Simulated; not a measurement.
All-electron atom: Pt2+ in [Xe] 4f14 5d8. All-electron calculation, scalar-relativistic Kohn-Sham, Wu-Cohen GGA, spin-polarised, spherical densities, point nucleus; open shells are filled with parallel spins first (spin-orbit coupling, left out, can overturn this in heavy ions). Program: a radial shooting solver on a logarithmic mesh with Libxc functionals.

X-ray form factor f0, the Fourier transform of the density (f0(0) = 76):

| sin(theta)/lambda (1/angstrom) | f0 (electrons) |
|---|---|
| 0.05 | 75.233 |
| 0.1 | 73.086 |
| 0.15 | 69.944 |
| 0.2 | 66.261 |
| 0.25 | 62.418 |
| 0.3 | 58.670 |
| 0.4 | 51.916 |
| 0.5 | 46.271 |
| 0.6 | 41.539 |
| 0.8 | 33.900 |
| 1 | 27.898 |
| 1.25 | 22.306 |
| 1.5 | 18.585 |
| 2 | 14.527 |

The calculation behind this took 0.34 s on one thread (processor not recorded).
